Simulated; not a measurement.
Born–Oppenheimer molecular dynamics of BF2H3O (7 atoms, charge 0, multiplicity 1). It starts at the highest image of a converged band. Of that band: Neighbouring images differ by up to 1.9 eV, so the band resolves the path poorly. A vibrational analysis at the climbing image gives one clearly imaginary mode, 1465i cm⁻¹: a first-order saddle point.

The calculation used RKS PBE0-D4/6-31G* in the program.

| Item | Value |
| --- | --- |
| ensemble | NVE (velocity Verlet) |
| time step | 0.5 fs |
| steps asked | 200 |
| starting velocities drawn for | 300 K |
| seed | 10527 |

Frames 2.5 fs apart, positions in Å, forces in eV/Å.

Velocities at 0 fs (Å/ps):

```
B 3.69 -6.73 1.81
O 4.44 0.74 1.13
H -26.62 -6.22 -11.78
F 0.34 0.91 1.29
F -4.29 0.77 -3.00
H -15.88 13.29 -8.36
H 6.84 21.58 15.11
```

```xyz
7
Properties=species:S:1:pos:R:3:forces:R:3 time_fs=0 energy_less_start_eV=0.000 T=300
B 0.012 0.176 0.133 0.00 0.01 0.00
O 0.018 0.029 1.672 0.00 0.00 0.00
H -0.881 -0.198 1.961 0.00 0.00 0.00
F 1.126 -0.292 -0.432 0.00 0.00 0.00
F -1.182 -0.159 -0.393 0.00 0.00 0.00
H 0.092 1.549 0.203 0.00 -0.01 0.00
H 0.027 1.174 1.180 0.00 0.00 -0.01
7
Properties=species:S:1:pos:R:3:forces:R:3 time_fs=2.5 energy_less_start_eV=0.084 T=172
B 0.020 0.160 0.138 -0.86 0.53 0.23
O 0.027 0.031 1.675 -1.70 -0.27 0.15
H -0.924 -0.207 1.926 1.65 0.44 -0.30
F 1.127 -0.289 -0.429 0.26 -0.12 -0.17
F -1.192 -0.157 -0.400 0.61 0.03 0.30
H 0.054 1.580 0.187 0.16 -0.21 0.41
H 0.043 1.224 1.212 -0.12 -0.39 -0.62
7
Properties=species:S:1:pos:R:3:forces:R:3 time_fs=5 energy_less_start_eV=0.093 T=157
B 0.024 0.146 0.144 -1.27 0.55 0.39
O 0.032 0.032 1.679 0.06 -0.05 -0.62
H -0.886 -0.195 1.877 -0.27 -0.05 0.40
F 1.129 -0.287 -0.426 0.32 -0.10 -0.25
F -1.201 -0.155 -0.406 1.07 0.09 0.54
H 0.025 1.599 0.193 0.27 -0.21 0.58
H 0.052 1.252 1.206 -0.18 -0.23 -1.04
7
Properties=species:S:1:pos:R:3:forces:R:3 time_fs=7.5 energy_less_start_eV=0.042 T=237
B 0.021 0.136 0.152 -1.14 -0.11 0.75
O 0.036 0.032 1.680 1.15 -0.40 -1.09
H -0.864 -0.186 1.851 -1.54 -0.41 0.81
F 1.132 -0.286 -0.424 0.07 0.15 -0.23
F -1.206 -0.153 -0.411 1.33 0.26 0.62
H 0.012 1.608 0.233 0.29 0.09 0.26
H 0.051 1.269 1.141 -0.16 0.42 -1.13
7
Properties=species:S:1:pos:R:3:forces:R:3 time_fs=10 energy_less_start_eV=-0.115 T=478
B 0.012 0.124 0.165 -0.68 -1.46 1.49
O 0.043 0.031 1.677 -1.70 -1.72 -0.81
H -0.909 -0.195 1.868 1.23 0.20 0.23
F 1.135 -0.284 -0.423 -0.40 0.58 -0.13
F -1.207 -0.149 -0.414 1.39 0.53 0.53
H 0.016 1.624 0.281 0.17 1.04 -1.46
H 0.041 1.311 1.013 -0.01 0.82 0.16
7
Properties=species:S:1:pos:R:3:forces:R:3 time_fs=12.5 energy_less_start_eV=-0.398 T=917
B -0.001 0.104 0.186 0.02 -2.22 1.69
O 0.045 0.023 1.671 -1.67 -1.47 -1.27
H -0.897 -0.196 1.901 1.16 0.21 0.11
F 1.136 -0.280 -0.422 -0.90 0.85 0.10
F -1.204 -0.145 -0.415 1.23 0.60 0.45
H 0.030 1.702 0.240 0.10 1.45 -2.39
H 0.030 1.395 0.900 0.06 0.58 1.31
7
Properties=species:S:1:pos:R:3:forces:R:3 time_fs=15 energy_less_start_eV=-0.879 T=1662
B -0.014 0.073 0.216 0.66 -2.14 1.06
O 0.042 0.011 1.660 1.04 -0.26 -2.16
H -0.830 -0.188 1.945 -1.49 -0.30 0.76
F 1.135 -0.273 -0.421 -1.26 0.88 0.42
F -1.196 -0.138 -0.415 0.94 0.47 0.46
H 0.050 1.854 0.085 -0.01 -0.26 1.09
H 0.023 1.523 0.840 0.13 1.60 -1.63
7
Properties=species:S:1:pos:R:3:forces:R:3 time_fs=17.5 energy_less_start_eV=-1.421 T=2495
B -0.023 0.029 0.251 0.85 -2.18 0.17
O 0.041 -0.004 1.642 -0.24 -0.21 -0.96
H -0.827 -0.191 2.026 0.03 0.15 -0.05
F 1.130 -0.264 -0.419 -1.40 0.88 0.66
F -1.186 -0.130 -0.413 0.68 0.42 0.43
H 0.069 2.001 -0.026 -0.03 0.03 0.61
H 0.023 1.738 0.700 0.11 0.90 -0.86
7
Properties=species:S:1:pos:R:3:forces:R:3 time_fs=20 energy_less_start_eV=-1.608 T=2791
B -0.028 -0.026 0.287 0.71 -1.69 -1.78
O 0.039 -0.018 1.620 -1.39 -0.30 1.70
H -0.825 -0.186 2.104 1.46 0.49 -1.10
F 1.121 -0.252 -0.414 -1.26 0.68 0.80
F -1.174 -0.120 -0.410 0.44 0.29 0.45
H 0.089 2.155 -0.126 0.26 0.81 -2.72
H 0.028 2.001 0.535 -0.21 -0.29 2.64
7
Properties=species:S:1:pos:R:3:forces:R:3 time_fs=22.5 energy_less_start_eV=-1.755 T=3016
B -0.029 -0.091 0.314 0.44 -0.72 -3.68
O 0.033 -0.034 1.605 0.83 0.06 2.50
H -0.753 -0.156 2.127 -0.61 0.11 0.04
F 1.107 -0.237 -0.408 -0.81 0.28 0.72
F -1.160 -0.110 -0.405 0.12 0.02 0.43
H 0.118 2.346 -0.329 -0.21 -0.11 1.83
H 0.025 2.260 0.467 0.23 0.36 -1.83
7
Properties=species:S:1:pos:R:3:forces:R:3 time_fs=25 energy_less_start_eV=-1.784 T=3059
B -0.027 -0.160 0.320 -0.02 0.33 -3.62
O 0.030 -0.050 1.598 1.94 0.04 2.44
H -0.715 -0.118 2.152 -1.60 -0.02 0.70
F 1.091 -0.222 -0.398 0.03 -0.16 0.29
F -1.146 -0.099 -0.399 -0.36 -0.28 0.18
H 0.138 2.536 -0.452 -0.15 0.02 1.12
H 0.034 2.535 0.319 0.16 0.07 -1.11
7
Properties=species:S:1:pos:R:3:forces:R:3 time_fs=27.5 energy_less_start_eV=-1.686 T=2913
B -0.026 -0.226 0.307 -0.61 1.40 -1.40
O 0.033 -0.066 1.601 -0.40 -0.36 3.42
H -0.752 -0.081 2.202 0.85 0.02 -1.31
F 1.075 -0.208 -0.388 1.18 -0.54 -0.43
F -1.133 -0.090 -0.393 -1.02 -0.53 -0.28
H 0.153 2.724 -0.535 0.43 -0.39 -2.73
H 0.047 2.818 0.132 -0.43 0.40 2.74
```

Of the whole run (100 fs, mean temperature of the second half 2746 K): The conserved energy stayed within 0.45 meV per atom of its start (net change 0.0089 meV per atom), so the integration is sound. The kinetic energy rose, since the run started high on the potential surface and went downhill. It ends in pieces (BF2HO + H2), so much of that is their flight and rotation, not heat. A run of 0.1 ps of so small a system gives no equilibrium averages. The orbitals stay closed-shell, which can raise the energy where a bond breaks towards radicals; this wasn't checked here.

The run took 4.6 min on 1 thread of Arm Neoverse V2, with other jobs on the host, peak memory 0.11 GiB.
